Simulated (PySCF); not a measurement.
Species: GeHMe2(NHMe), C3H11GeN.
SMILES: `[H][Ge]([CH3])([CH3])[NH]C`

The closed-shell ground state was solved at several levels (PySCF, density fitting, gas phase). One conformer (not necessarily the lowest) at the PBE0-D3(BJ)/def2-SVP geometry, without solvent, vibrations or thermal averaging. Relativistic effects, spin–orbit coupling among them, are left out although an element past zinc is present.

| level | basis functions | HOMO (eV) | LUMO (eV) | gap (eV) | dipole (D) |
| --- | --- | --- | --- | --- | --- |
| PBE/pcJ-1 (pcSseg-1 on Ge) | 259 | -4.82 | 0.42 | 5.24 | 1.04 |
| PBE/pcSseg-1 (pcSseg-2 on Ge) | 186 | -4.84 | 0.39 | 5.23 | 1.09 |
| CAM-B3LYP/def2-SVPD | 206 | -7.71 | 1.16 | 8.87 | 1.07 |
| PBE0/pcSseg-1 (pcSseg-2 on Ge) | 186 | -6.22 | 1.23 | 7.45 | 1.09 |

(1) Estimate the row for B3LYP/pcSseg-1 (pcSseg-2 on Ge), a basis of 186 functions; the other rows only guide the guess.

(2) In the pcSseg-1 (pcSseg-2 on Ge) basis, how does the gap go with the fixed share of exact exchange?

(3) How far do the dipole and the HOMO energy spread over the levels?

Results:

(1) HOMO -5.99 eV, LUMO 0.90 eV, gap 6.89 eV, dipole 1.08 D.

(2) PBE (0 %) 5.23 eV; B3LYP (20 %) 6.89 eV; PBE0 (25 %) 7.45 eV. Each rise in the share widens the gap here.

(3) The dipole runs from 1.04 to 1.09 D (mean 1.07 D) and the HOMO from -7.71 to -4.82 eV.

Wall time of the runs with 16 atoms in the input: B3LYP/pcSseg-1 Ge:pcSseg-2 NMR shielding, 58 s; PBE0/pcSseg-1 Ge:pcSseg-2 NMR shielding, 87 s; PBE/pcSseg-1 Ge:pcSseg-2 NMR shielding, 88 s; PBE/pcJ-1 Ge:pcSseg-1 indirect spin-spin coupling, 1.9 min; TDDFT CAM-B3LYP/def2-SVPD, 3.4 min. They ran on one thread of Intel Xeon at 2.5 GHz. This isn't a like-for-like benchmark. The hosts were shared with other jobs.
